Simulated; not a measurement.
`CB(F)[SiH2]F` + `NBO` → `NBO[SiH2]F` + `CBF`  (cleavage of the Si–B bond)

Program: an electronic-structure code. Geometries: PBE0-D4/def2-TZVP. ΔE: electronic, gas phase. CBS: MP2 limit from def2 TZ/QZ plus the TZ coupled-cluster correction, frozen cores. This one scheme is used for every species. Each species was taken in one conformer, which may not be the lowest.

`CB(F)[SiH2]F`:

Z-matrix (Å, degrees):
```
C
B 1 1.554
H 1 1.096 2 110.4
H 1 1.092 2 113.7 3 123.4
H 1 1.097 2 109.3 3 -114.7
F 2 1.332 1 119.7 3 -127.1
Si 2 2.042 1 124.5 3 53.3
F 7 1.610 2 109.4 1 -0.4
H 7 1.489 2 111.9 1 -119.4
H 7 1.489 2 112.0 1 118.7
```

`NBO`:

Cartesian coordinates in Å:
```
N 0.802 -0.250 0.660
B -0.262 0.276 -0.076
O -0.764 -0.453 -1.123
H 1.216 -1.143 0.452
H 1.215 0.231 1.436
H -0.719 1.349 0.215
H -1.488 -0.011 -1.565
```

`NBO[SiH2]F`:

Z-matrix (Å, degrees):
```
Si
F 1 1.594
O 1 1.625 2 109.4
H 1 1.476 2 107.3 3 117.2
H 1 1.480 2 107.3 3 -120.6
B 3 1.377 1 132.5 2 -94.5
N 6 1.392 3 119.1 1 175.4
H 6 1.200 3 120.8 1 -5.0
H 7 1.003 6 122.6 3 179.9
H 7 1.006 6 122.7 3 -0.8
```

`CBF`:

```xyz
7

C    -0.436   -0.507    0.162
B     0.545    0.642   -0.197
F     1.459    0.477   -1.145
H    -0.288   -1.416   -0.422
H    -1.469   -0.163    0.031
H    -0.348   -0.748    1.228
H     0.536    1.715    0.343
```

| species | CCSD(T)/CBS(def2) energy (Eh) |
| --- | --- |
| `CB(F)[SiH2]F` | -554.63190 |
| `NBO` | -157.17416 |
| `NBO[SiH2]F` | -546.75933 |
| `CBF` | -165.10297 |

Q: Work out ΔE.

A: ΔE = (-546.75933) + (-165.10297) − (-554.63190) − (-157.17416) = -0.05624 Eh = -147.7 kJ/mol.

Largest T1 diagnostic among the species: 0.013.

In def2-TZVPP, CCSD(T) changes the Hartree–Fock value by +21.3 kJ/mol (the triples alone add +2.5 kJ/mol) and MP2 changes it by +13.7 kJ/mol. From PBE to PBE0 (25 % exact exchange), in def2-TZVPP and without D4, ΔE moves by −9.5 kJ/mol.

Wall-clock times of runs on species here (7 to 10 atoms): PBE0-D4/def2-TZVPP single point (4 runs), 1.7 to 2.4 s each on 2 to 4 threads; PBE0-D4/def2-TZVP relaxation (4 runs), 15 to 74 s each on 2 to 4 threads; CCSD(T)/def2-TZVPP single point (4 runs), 12 s to 2 min each on 2 to 4 threads; PBE0-D4/def2-TZVP vibrational analysis (2 runs), 48 to 62 s each on 2 threads. They ran on various AMD EPYC, Arm Neoverse and Intel Xeon processors (where recorded). Some hosts were shared, so the times are rough. The program was a development build.
